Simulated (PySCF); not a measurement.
# Radial density of Rn⁵⁶⁺ (radon, charge +56)

UHF, [Ar] 3d10 4s2, closed-shell 1S. All numbers are calculated (PySCF 2.14, scalar relativity by spin-free X2C-1e, in an even-tempered Gaussian basis (18 s from 8.3 bohr⁻², ratio 2.5; 14 p from 11 bohr⁻², ratio 2.5; 7 d from 19 bohr⁻², ratio 2.5; 4 f from 48 bohr⁻², ratio 2.7; 4 g from 72 bohr⁻², ratio 2.7)).

```tsv
r (bohr)	4πr²ρ (e/bohr)
0.0118	120.7
0.0199	104.4
0.0334	141.4
0.0562	151.5
0.0946	119.5
0.159	123.1
0.268	26.47
0.450	3.484
0.757	0.02002
```

Densities and radii are taken from the X2C orbitals without a picture-change correction, which distorts them close to the nucleus.

Spin-orbit coupling, which splits the p, d and f shells strongly at this Z, is absent.
